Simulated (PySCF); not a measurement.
An unknown is described by computed data only.

Formula: C7H14O2.

| Quantity | Value |
| --- | --- |
| Valence photoelectron | vertical ionisation energy: 9.97 eV [ΔSCF B3LYP/def2-SVPD] |
| 1H NMR | chemical shifts (computed TMS as zero) by class: 3.89 (2 H), 2.17 (2 H), 1.51 (2 H), 1.50 (2 H), 0.92 (3 H), 0.87 (3 H) ppm [GIAO PBE0/pcSseg-1] |
| Dipole | 1.63 D [B3LYP/def2-SVPD] |
| NMR, other nuclei | isotropic shieldings of nuclei other than C and H, by class: -92 (1 O), 118 (1 O) ppm [GIAO PBE0/pcSseg-1] |
| Rotational structure | rotational constants A, B, C: 4.820, 0.645, 0.626 GHz [PBE0-D3(BJ)/def2-SVP] |
| Polarisability | 94.2 au [B3LYP/def2-SVPD] |
| Triplet | lowest triplet excitation (Tamm–Dancoff): 5.37 eV [TDA B3LYP/def2-SVPD] |
| UV, first state | lowest singlet excitation: 5.87 eV (211 nm, f = 0.001) [TDDFT B3LYP/def2-SVPD] |
| UV, strongest line | among the 10 lowest singlet transitions: S3 at 7.57 eV (164 nm, f = 0.100) [TDDFT B3LYP/def2-SVPD] |
| 13C NMR | chemical shifts (computed TMS as zero) by class: 177.8 (1 C), 66.6 (1 C), 36.2 (1 C), 23.8 (1 C), 19.1 (1 C), 14.6 (1 C), 10.9 (1 C) ppm [GIAO PBE0/pcSseg-1] |

The electronic properties come from PySCF, for the isolated species, density fitting. Levels stand in brackets. One conformer (not necessarily the lowest) at the PBE0-D3(BJ)/def2-SVP geometry, without solvent, vibrations or thermal averaging. Each NMR value is the plain mean over a class of atoms that symmetry, rotation or inversion makes alike.

Question: Give a SMILES that accounts for the data.

Answer: Numbering: `[CH3:1][CH2:2][CH2:3][O:4][C:5](=[O:6])[CH2:7][CH2:8][CH3:9]`. Its formula, C7H14O2, gives 1 degree of unsaturation: 0 rings and 1 π bond in the structure found. 7 carbons fall into 7 classes; from least to most shielded: ester carbonyl carbon [C5] (177.8 ppm), sp3 carbon bound to oxygen [C3] (66.6 ppm), sp3 carbon next to a carbonyl [C7] (36.2 ppm), chain CH2 carbon [C2] (23.8 ppm), chain CH2 carbon [C8] (19.1 ppm), methyl carbon [C9] (14.6 ppm), methyl carbon [C1] (10.9 ppm). Hydrogen classes from least to most shielded: 2 H on an sp3 carbon bound to oxygen, C3 (3.89 ppm, a mean of values up to 1.1 ppm apart in this geometry), 2 H on an sp3 carbon next to a carbonyl, C7 (2.17 ppm), 2 H on a chain CH2 carbon, C2 (1.51 ppm, a mean of values up to 0.6 ppm apart in this geometry), 2 H on a chain CH2 carbon, C8 (1.50 ppm, a mean of values up to 0.7 ppm apart in this geometry), 3 H on a methyl carbon, C9 (0.92 ppm, a mean of values up to 0.8 ppm apart in this geometry), 3 H on a methyl carbon, C1 (0.87 ppm). The other shieldings belong to: -92 ppm, ester carbonyl oxygen [O6]; 118 ppm, ester single-bonded oxygen [O4]. The first electron is taken from the HOMO, whose largest Löwdin shares are 0.63 on the ester carbonyl oxygen, 0.10 on the ester single-bonded oxygen, 0.09 on the sp3 carbon next to a carbonyl and 0.08 on the ester carbonyl carbon. The optimised geometry has point group C1 and is an asymmetric top. Structure: `CCCOC(=O)CCC` (propyl butanoate). Computed isomers that give other values at the same levels: `CCCCOC(=O)CC` (rotational constant A: 4.408 GHz; this holds for the one conformer computed); `COC(=O)CC(C)(C)C` (rotational constant A: 2.982 GHz; this holds for the one conformer computed); `CCOC(=O)[C@@H](C)CC` (rotational constant A: 2.317 GHz; this holds for the one conformer computed). The assignments are read from this structure; whether some other isomer fits the data as well wasn't checked.

Wall time of the runs with 23 atoms in the input: PBE0/pcSseg-1 NMR shielding, 41 s; PBE0-D3(BJ)/def2-SVP geometry optimisation (4 runs), 67 s to 6.5 min each; TDDFT B3LYP/def2-SVPD, 5.5 min. They ran on one thread (processor not recorded). This isn't a like-for-like benchmark.
